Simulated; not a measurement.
Two members of one family (BMe2(chelate)), computed with an electronic-structure code in the gas phase. The two geometries come from different levels. Binding counts from free atoms in the multiplicity of their measured ground term, without zero-point energy. A dash marks a value that wasn't run or was left out as unsound. The structures are stationary points that may keep the symmetry of their start.

First: BMe2(nacnacH) (singlet, charge 0, PBE-D4/def2-SVP geometry).

Cartesian coordinates in Å:
```
B 0.0764 0.4852 0.4042
C 0.7583 1.9009 -0.0184
H 1.0742 1.9285 -1.0844
H 1.6571 2.1249 0.5984
H 0.0624 2.7557 0.1402
C -0.3918 0.4271 1.9616
H -0.8575 -0.5445 2.2387
H -1.1310 1.2245 2.1982
H 0.4636 0.5922 2.6547
N 1.0759 -0.7139 0.0916
C 0.8813 -1.7100 -0.7594
C -0.2884 -1.8340 -1.5287
C -1.2840 -0.8517 -1.3786
N -1.1599 0.1707 -0.5480
H 1.9630 -0.7206 0.6010
H 1.6802 -2.4669 -0.8577
H -0.4208 -2.6692 -2.2239
H -2.2143 -0.9251 -1.9717
H -1.9448 0.8264 -0.5178
```

```tsv
level	HOMO (eV)	LUMO (eV)	gap (eV)	vertical triplet (eV)	binding per atom (eV)
PBE-D4/def2-SVP	-4.47	-2.02	2.44	–	4.52
PBE-D4/def2-TZVP	-4.64	-2.21	2.44	2.23	4.46
r2SCAN-D4/def2-TZVP	-4.81	-2.07	2.73	2.18	4.34
PBE0-D4/def2-SVP	-5.54	-1.16	4.38	–	4.43
CAM-B3LYP-D4/def2-TZVP	-6.91	-0.22	6.70	–	4.36
```

Second: BMe2(hfac) (singlet, charge 0, r2SCAN-D4/def2-SVP geometry).

```xyz
23

B     1.210    0.461   -0.357
C     2.171    1.072    0.749
H     1.725    1.061    1.758
H     2.425    2.117    0.510
H     3.119    0.510    0.799
C     1.669    0.383   -1.874
H     0.904   -0.068   -2.530
H     2.589   -0.215   -1.977
H     1.888    1.390   -2.267
O    -0.158    1.260   -0.304
C    -1.269    0.758    0.044
C    -2.428    1.754    0.019
F    -2.541    2.297   -1.193
F    -2.206    2.729    0.903
F    -3.586    1.159    0.328
C    -1.464   -0.567    0.431
C    -0.331   -1.387    0.426
C    -0.477   -2.856    0.834
F     0.684   -3.493    0.807
F    -1.329   -3.470    0.000
F    -0.986   -2.932    2.071
O     0.834   -1.017    0.103
H    -2.443   -0.944    0.719
```

Task: What does the change do? Estimate second minus first.

Result: 
```json
{"level": "PBE-D4/def2-SVP", "Δ HOMO (eV)": "-1.88", "Δ LUMO (eV)": "-1.98", "Δ gap (eV)": "-0.10", "Δ vertical triplet (eV)": "–", "Δ binding per atom (eV)": "0.38"}
{"level": "PBE-D4/def2-TZVP", "Δ HOMO (eV)": "-1.85", "Δ LUMO (eV)": "-1.96", "Δ gap (eV)": "-0.11", "Δ vertical triplet (eV)": "0.05", "Δ binding per atom (eV)": "0.32"}
{"level": "r2SCAN-D4/def2-TZVP", "Δ HOMO (eV)": "-1.94", "Δ LUMO (eV)": "-2.05", "Δ gap (eV)": "-0.10", "Δ vertical triplet (eV)": "0.07", "Δ binding per atom (eV)": "0.28"}
{"level": "PBE0-D4/def2-SVP", "Δ HOMO (eV)": "-2.15", "Δ LUMO (eV)": "-2.18", "Δ gap (eV)": "-0.03", "Δ vertical triplet (eV)": "–", "Δ binding per atom (eV)": "0.30"}
{"level": "CAM-B3LYP-D4/def2-TZVP", "Δ HOMO (eV)": "-2.18", "Δ LUMO (eV)": "-2.10", "Δ gap (eV)": "0.08", "Δ vertical triplet (eV)": "–", "Δ binding per atom (eV)": "0.25"}
```

Timing: 21 timed runs behind this (inputs of 19 to 23 atoms) needed 2.6 to 22 s of wall time each (median 6 s), on 2 to 4 threads of AMD EPYC 7R13 or Intel Xeon at 2.5 GHz, plus one NVIDIA H100 GPU for 11 of the runs. Among them: PBE-D4/def2-SVP single point (2 runs, 19 to 23 atoms), 2.6 to 3.7 s each on 2 to 4 threads, plus one NVIDIA H100 GPU for one of the runs; CAM-B3LYP-D4/def2-TZVP single point (3 runs, 19 to 23 atoms), 4.5 to 13 s each on 2 to 4 threads, plus one NVIDIA H100 GPU for 2 of the runs; r2SCAN-D4/def2-TZVP single point (4 runs, 19 to 23 atoms), 4.1 to 22 s each on 2 to 4 threads, plus one NVIDIA H100 GPU for 2 of the runs; r2SCAN-D4/def2-SVP relaxation (23 atoms), 16 s on one NVIDIA H100 GPU, with 2 threads. This isn't a like-for-like benchmark. The hosts and some GPUs were shared with other jobs. The program was a development build.
